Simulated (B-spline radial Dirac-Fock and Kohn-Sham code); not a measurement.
## Elastic and transport cross sections of astatine for electrons

Level of theory: relativistic (Dirac) partial waves in the static field of the Dirac-Fock atom with Furness-McCarthy exchange, without polarisation or absorption potentials; a radial finite-basis atomic code. σ_tr1 and σ_tr2 weight the cross section with 1 − P₁ and 1 − P₂ of cos θ; "backward" is the share scattered beyond 90°.

```tsv
energy (eV)	σ (a₀²)	σ_tr1 (a₀²)	σ_tr2 (a₀²)	σ/σ_tr1	backward (%)
2520	7.52	1.06	1.05	7.09	6.0
2810	7.12	0.934	0.958	7.62	5.4
3000	?	?	?	?	?
3660	6.21	0.679	0.759	9.16	4.2
4710	5.44	0.493	0.601	11.0	3.2
4870	5.35	0.472	0.582	11.3	3.1
5000	5.27	0.456	0.567	11.6	3.0
6900	4.43	0.298	0.409	14.9	2.2
7070	4.37	0.288	0.399	15.2	2.1
9380	3.73	0.195	0.292	19.2	1.6
9420	3.73	0.194	0.291	19.2	1.6
10000	3.60	0.178	0.271	20.2	1.5
11800	3.28	0.141	0.224	23.2	1.3
13000	3.10	0.123	0.199	25.2	1.2
14500	2.91	0.105	0.174	27.7	1.0
18500	2.52	0.0738	0.128	34.1	0.79
```

Problem. Fill in the row for 3 keV.

Solution. σ = 6.88 a₀², σ_tr1 = 0.864 a₀², σ_tr2 = 0.905 a₀², σ/σ_tr1 = 7.96, backward 5.1 %. The ratio σ/σ_tr1 is roughly the number of elastic collisions that randomise the direction.

Values without a named source are computed, but for edge energies of neutral atoms, which are taken from tables.
